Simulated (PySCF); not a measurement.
# Ionisation energy along the 11-electron series

Calculated with PySCF 2.14 and a two-component X2C-1e Hamiltonian (Gaussian nucleus, no Breit or QED terms), each ion in its own even-tempered basis scaled to its charge; GMP2 freezes 1s2 and drops the highest virtual spinors. Values in eV. NIST values: (m) measured, (s) semi-empirical, (t) theoretical.

```tsv
ion	configuration	GHF (spin-free)	GMP2 (spin-free)	GHF (screened spin-orbit)	GMP2 (screened spin-orbit)	NIST
U(81+)	[Ne] 3s1	12182.3	12183.2	12179.6	12180.5	12160 ± 160 (t)
Pu(83+)	[Ne] 3s1	12861.2	12862.1	12858.1	12859.0	12840 ± 190 (t)
```

(1) Fill in the row of Np(82+).

## Answers

(1) configuration: [Ne] 3s1; GHF (spin-free): 12518.4; GMP2 (spin-free): 12519.4; GHF (screened spin-orbit): 12515.6; GMP2 (screened spin-orbit): 12516.5; NIST: 12500 ± 170 (t).
